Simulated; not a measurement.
`C=C(S)[SiH2][SiH3]` + `NC(=O)S` → `O=C(S)N[SiH3]` + `C=C([SiH3])S`  (cleavage of the Si–Si bond)

Program: an electronic-structure code. Geometries: PBE0-D4/def2-TZVP. ΔE: electronic, gas phase. CCSD(T)/CBS is the MP2 limit (def2-TZVPP, def2-QZVPP) plus CCSD(T) − MP2 in def2-TZVPP, frozen cores. DFT in def2-TZVPP. B3LYP here is the variant with VWN-RPA as its local correlation; programs differ in this. One conformer a species, not always the lowest.

`C=C(S)[SiH2][SiH3]`:

Z-matrix (Å, degrees):
```
Si
Si 1 2.342
C 1 1.878 2 110.3
H 1 1.489 2 109.3 3 120.9
H 1 1.487 2 111.0 3 -118.7
H 2 1.487 1 110.5 3 -65.4
H 2 1.487 1 110.0 3 55.0
H 2 1.489 1 109.8 3 174.7
S 3 1.752 1 114.4 2 61.0
C 3 1.334 1 120.7 2 -117.1
H 9 1.346 3 98.0 1 -177.0
H 10 1.084 3 120.6 1 -1.9
H 10 1.087 3 122.6 1 178.1
```

`NC(=O)S`:

Cartesian coordinates in Å:
```
N -0.740 -0.294 -0.438
C 0.230 0.621 -0.189
O 0.298 1.699 -0.717
S 1.499 0.147 0.987
H -0.900 -1.070 0.176
H -1.508 0.023 -1.008
H 1.121 -1.126 1.189
```

`O=C(S)N[SiH3]`:

Cartesian coordinates in Å:
```
O -1.041 0.474 1.510
C -0.160 0.879 0.789
S 0.542 2.490 1.104
N 0.311 0.146 -0.253
Si -0.412 -1.436 -0.524
H 1.438 2.513 0.105
H 1.044 0.522 -0.829
H -0.188 -2.325 0.637
H 0.320 -1.950 -1.710
H -1.854 -1.313 -0.828
```

`C=C([SiH3])S`:

Cartesian coordinates in Å:
```
C -1.002 0.237 -0.991
C -0.100 -0.338 -0.193
Si 0.840 0.691 1.061
S 0.307 -2.041 -0.206
H -1.201 1.300 -0.924
H -1.570 -0.321 -1.731
H 2.301 0.608 0.804
H 0.578 0.194 2.436
H 0.378 2.096 0.929
H -0.532 -2.426 -1.185
```

```json
{"level": "r2SCAN-D4", "ΔE (kJ/mol)": "-41.6", "difference from CCSD(T)/CBS": "9.8"}
{"level": "PBE0-D4", "ΔE (kJ/mol)": "-33.2", "difference from CCSD(T)/CBS": "18.2"}
{"level": "B3LYP-D4", "ΔE (kJ/mol)": "-46.4", "difference from CCSD(T)/CBS": "5.0"}
{"level": "ωB97X-V", "ΔE (kJ/mol)": "-47.0", "difference from CCSD(T)/CBS": "4.4"}
{"level": "PBE", "ΔE (kJ/mol)": "-29.0", "difference from CCSD(T)/CBS": "22.4"}
{"level": "r2SCAN", "ΔE (kJ/mol)": "-42.0", "difference from CCSD(T)/CBS": "9.4"}
{"level": "PBE0", "ΔE (kJ/mol)": "-34.4", "difference from CCSD(T)/CBS": "17.0"}
{"level": "B3LYP", "ΔE (kJ/mol)": "-47.9", "difference from CCSD(T)/CBS": "3.5"}
{"level": "MP2/def2-TZVPP", "ΔE (kJ/mol)": "-58.2", "difference from CCSD(T)/CBS": "-6.8"}
{"level": "CCSD/def2-TZVPP", "ΔE (kJ/mol)": "-53.7", "difference from CCSD(T)/CBS": "-2.3"}
{"level": "CCSD(T)/CBS", "ΔE (kJ/mol)": "-51.4", "difference from CCSD(T)/CBS": "0"}
```

Largest T1 diagnostic among the species: 0.015.

In def2-TZVPP, CCSD(T) changes the Hartree–Fock value by +13.3 kJ/mol (the triples alone add +1.5 kJ/mol) and MP2 changes it by +7.2 kJ/mol. From PBE to PBE0 (25 % exact exchange), in def2-TZVPP and without D4, ΔE moves by −5.4 kJ/mol.

CCSD(T)/CBS has its own doubt, a few kJ/mol and more with outer-core shells, so smaller differences from it don't rank the levels.

Wall-clock times of runs on species here (7 to 13 atoms): PBE0-D4/def2-TZVPP single point (4 runs), 2.1 to 5.5 s each on 2 to 4 threads; B3LYP-D4/def2-TZVPP single point (4 runs), 2.7 to 8 s each on 2 to 4 threads; wB97X-V/def2-TZVPP single point (4 runs), 5.5 to 12 s each on 2 to 4 threads; PBE0-D4/def2-TZVP relaxation (4 runs), 20 to 40 s each on 2 to 4 threads; PBE0-D4/def2-TZVP vibrational analysis (2 runs), 62 s to 2.9 min each on 2 threads; CCSD(T)/def2-TZVPP single point (4 runs), 36 s to 4.7 min each on 2 to 4 threads. They ran on Arm Neoverse V1 or Arm Neoverse V2. The hosts were shared, so the times are rough. The program was a development build.
